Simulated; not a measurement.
H2B, SMILES `[BH2-]` (charge -1, multiplicity 1).

Cartesian coordinates (Å):
```xyz
3

B     -0.0020     0.5234     0.0000
H     -0.9681    -0.2655     0.0000
H      0.9702    -0.2579     0.0000
```
Charge -1, spin multiplicity 1.

Frozen-core energies in aug-cc-pVTZ from the program at a geometry from PBE0-D3(BJ)/def2-TZVPD; the HF reference has <S^2> = 0.00 and the T1 diagnostic is 0.012.

```
level     energy (Ha)  difference from CCSDT(Q) (mHa)
--------  -----------  ------------------------------
HF          -25.72048                          152.00
MP2         -25.84366                           28.82
CCSD        -25.86610                            6.37
CCSD(T)     -25.87136                            1.12
CCSDT       -25.87222                            0.26
CCSDT(Q)    -25.87248                            0.00
```
